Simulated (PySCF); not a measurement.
Stepwise substitution at one centre (Sn OCH3-SH). Isolated molecules, 0 K electronic values unless said otherwise. One relaxed conformer stands for each flexible species; it need not be the lowest. Strings in code marks are SMILES.

The T1 excitation (TDA) from two functionals at the same geometries (PBE0-D3(BJ)/def2-SVP), both in PySCF: PBE-D3(BJ)/def2-TZVP and PBE0-D3(BJ)/def2-TZVP. Excitations are Tamm–Dancoff values on a coarser integration grid. The basis has no diffuse functions, so Rydberg states are missing or too high.

```csv
species,PBE-D3(BJ)/def2-TZVP (eV),PBE0-D3(BJ)/def2-TZVP (eV)
1 of 4 OCH3 replaced by SH,3.48,4.22
2 of 4 OCH3 replaced by SH (`[SH][Sn]([O]C)([SH])[O]C`),3.44,4.13
3 of 4 OCH3 replaced by SH (`C[O][Sn]([SH])([SH])[SH]`),3.34,3.93
4 of 4 OCH3 replaced by SH,3.28,3.88
```

Over these rows, drawn at random from the members with no instability flagged (it was tested for open shells, ions and some series alone), PBE minus PBE0-D3(BJ): mean -0.65 eV, from -0.74 eV to -0.59 eV.
